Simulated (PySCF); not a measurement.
**Dipole response of At (astatine, neutral)**

[Xe] 4f14 5d10 6s2 6p5, 2P determinant. All numbers are calculated (PySCF 2.14, scalar relativity by spin-free X2C-1e, in ANO-RCC-VTZP (8s7p5d3f2g, 93 functions)). Coupled (time-dependent) response in atomic units; α is the mean over directions. The basis has no added diffuse functions, which lowers α and C₆.

```csv
method,mean α (bohr³),"α xx, yy, zz",C₆ (like pair),S(−4)
UHF,25.88,"24.07, 26.78, 26.78",331.3,71.56
PBE,27.00,"24.84, 28.08, 28.08",348.4,82.43
```

S(−4) is the Cauchy moment in α(ω) = α(0) + S(−4) ω² + …

Reference α: 42 ± 4 bohr³ (recommended; Schwerdtfeger and Nagle, table of static dipole polarizabilities (2023 update)). Published C₆: 351.0 (Gould and Bucko (2016)).

Spin-orbit coupling is absent.

α(iu) at UHF:

```json
{"u (hartree)": "0", "α(iu) (bohr³)": "25.88"}
{"u (hartree)": "0.0500", "α(iu) (bohr³)": "25.70"}
{"u (hartree)": "0.100", "α(iu) (bohr³)": "25.19"}
{"u (hartree)": "0.200", "α(iu) (bohr³)": "23.35"}
{"u (hartree)": "0.300", "α(iu) (bohr³)": "20.89"}
{"u (hartree)": "0.500", "α(iu) (bohr³)": "15.85"}
{"u (hartree)": "0.750", "α(iu) (bohr³)": "11.08"}
{"u (hartree)": "1.00", "α(iu) (bohr³)": "8.033"}
{"u (hartree)": "1.50", "α(iu) (bohr³)": "4.800"}
{"u (hartree)": "2.00", "α(iu) (bohr³)": "3.249"}
{"u (hartree)": "3.00", "α(iu) (bohr³)": "1.821"}
{"u (hartree)": "5.00", "α(iu) (bohr³)": "0.8267"}
```

A single London oscillator, α(iu) = α/(1 + u²/ω²), gives C₆ = (3/4) ω α². Matching the computed C₆ needs ω = 4 × 331.3 / (3 × 25.88²) = 0.660 hartree.

The components differ because the open shell of this determinant is not spherical; for a pure term their mean is the scalar polarisability.

Spin-orbit coupling, absent here, splits the open shell strongly.
